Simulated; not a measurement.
Consider the substitution at a C–Ga bond: `C[CH2][Ga]([Cl])[Cl]` + `C#CO` → `C#COCC` + `[Cl][GaH][Cl]`.

Calculated with an electronic-structure code (gas phase, PBE0-D4/def2-TZVP geometries, no zero-point term in ΔE). CBS: MP2 limit from def2 TZ/QZ plus the TZ coupled-cluster correction, frozen cores. This one scheme is used for every species. Functionals use def2-TZVPP. For Ga outer-core shells are correlated without core-valence functions, which leaves a few kJ/mol of doubt a bond. Scalar relativity is left out up to krypton. One conformer a species, not always the lowest.

`C[CH2][Ga]([Cl])[Cl]`:

Cartesian coordinates in Å:
```
C 0.442 -1.069 -0.737
C 0.347 0.424 -0.457
Ga -0.718 0.886 1.117
Cl -1.667 -0.594 2.340
Cl -1.042 2.897 1.774
H 0.897 -1.609 0.095
H 1.048 -1.260 -1.626
H -0.541 -1.513 -0.906
H -0.098 0.967 -1.298
H 1.333 0.871 -0.302
```

`C#CO`:

```xyz
5

C    -0.408   -0.992   -0.295
C     0.079    0.005    0.156
O     0.628    1.047    0.709
H    -0.842   -1.873   -0.701
H     0.543    1.814    0.131
```

`C#COCC`:

Cartesian coordinates in Å:
```
C 1.799 1.548 0.888
C 1.113 0.569 0.993
O 0.395 -0.493 1.132
C -0.835 -0.507 0.370
C -0.574 -0.618 -1.109
H 2.417 2.408 0.807
H -1.373 -1.373 0.755
H -1.396 0.399 0.616
H 0.003 0.237 -1.466
H -0.026 -1.533 -1.339
H -1.524 -0.638 -1.648
```

`[Cl][GaH][Cl]`:

Z-matrix (Å, degrees):
```
Ga
Cl 1 2.128
Cl 1 2.128 2 115.1
H 1 1.545 2 122.4 3 180.0
```

Q: Is it downhill or uphill in electronic energy at CCSD(T)/CBS, and by how much? (Estimate.)

A: Computed: Uphill: ΔE = +65.1 kJ/mol.

Q: What do these levels give: PBE0-D4, PBE0, CCSD(T)/def2-TZVPP, HF/def2-QZVPP, MP2/def2-QZVPP, CCSD/CBS(def2)? (Best estimate.)

A: The calculation gave: PBE0-D4 59.8, PBE0 57.8, CCSD(T)/def2-TZVPP 59.9, HF/def2-QZVPP 40.0, MP2/def2-QZVPP 68.8, CCSD/CBS(def2) 64.4 kJ/mol.

Largest T1 diagnostic among the species: 0.013.

The D4 term adds +3.4 kJ/mol with B3LYP and +2.0 kJ/mol with PBE0; it sums over pairs of atoms, weighted by their polarisabilities, and B3LYP, whose exchange is more repulsive, gets the larger term. In def2-TZVPP, CCSD(T) changes the Hartree–Fock value by +18.8 kJ/mol (the triples alone add +0.7 kJ/mol) and MP2 changes it by +25.1 kJ/mol.

B3LYP here is the variant with VWN-RPA as its local correlation; programs differ in this.

Wall times of runs on species here (4 to 11 atoms): PBE0-D4/def2-TZVPP single point (4 runs), 0.45 to 5.5 s each on 2 to 4 threads; PBE0-D4/def2-TZVP relaxation (4 runs), 3.5 to 71 s each on 2 to 4 threads; MP2/def2-QZVPP single point (3 runs), 13 to 33 s each on 2 to 4 threads; CCSD(T)/def2-TZVPP single point (4 runs), 2.7 s to 5.1 min each on 2 to 4 threads; CCSD(T)/def2-QZVPP single point, 33 s on 4 threads; PBE0-D4/def2-TZVP vibrational analysis (3 runs), 10 s to 3.9 min each on 2 to 4 threads. They ran on various Arm Neoverse and Intel Xeon processors (where recorded). Some hosts were shared, so the times are rough. The program was a development build.
